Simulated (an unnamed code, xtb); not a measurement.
One start, two levels: H9Si4 (intended: SMILES [SiH3][SiH][SiH2][SiH3]), torsions set: Si1-Si2-Si3-Si4 = -60 deg, Si2-Si3-Si4-H11 = 120 deg.

```xyz
13

Si    -2.1547     0.8640    -1.4438
Si    -0.2731    -0.4518    -1.4999
Si     0.8103    -1.3613     0.3237
Si     1.6020     0.1880     1.8505
H     -2.3967     1.5503    -2.7159
H     -2.1702     1.9180    -0.4165
H     -3.3362     0.0351    -1.1747
H      0.6906     0.1082    -2.4810
H     -0.1212    -2.2904     0.9949
H      1.9271    -2.2570    -0.0514
H      1.0484     0.0510     3.1969
H      3.0583     0.0868     1.9930
H      1.3158     1.5588     1.4244
```
Charge 0, spin multiplicity 2.

With GFN2-xTB as run in xtb the first stationary point (minimum) lies 0.82 kcal/mol below the start; the intended bonds are there; point group C1.

Task: What does PBE0/def2-TZVP, unrestricted in the unnamed code give from the same start?

Result: The same connectivity: the first stationary point (minimum) lies 4.39 kcal/mol below the start; the intended bonds are there; point group C1.
Bonds (Å): Si1–Si2 2.328, Si1–H5 1.487, Si1–H6 1.490, Si1–H7 1.487, Si2–Si3 2.324, Si2–H8 1.492, Si3–Si4 2.345, Si3–H9 1.490, Si3–H10 1.490, Si4–H11 1.489, Si4–H12 1.487, Si4–H13 1.488; angles (°): Si2–Si1–H5 109.7, Si2–Si1–H6 112.4, Si2–Si1–H7 108.9, H5–Si1–H6 108.3, H5–Si1–H7 109.0, H6–Si1–H7 108.5, Si1–Si2–Si3 117.5, Si1–Si2–H8 112.5, Si3–Si2–H8 112.3, Si2–Si3–Si4 111.5, Si2–Si3–H9 108.5, Si2–Si3–H10 109.5, Si4–Si3–H9 109.5, Si4–Si3–H10 109.5 (the first ones only). GFN2-xTB: This xTB method has no spin polarisation; the multiplicity only sets the occupations.
PBE0: <S²> = 0.76. Bonds are judged by distance (1.2 times the sum of covalent radii, 1.32 for bridging hydrogen, 1.5 where pieces are held stiffly; atoms across a flat four-ring of two O, N, S or halogen bridges, and doubly bridged s-block atoms, are not joined).
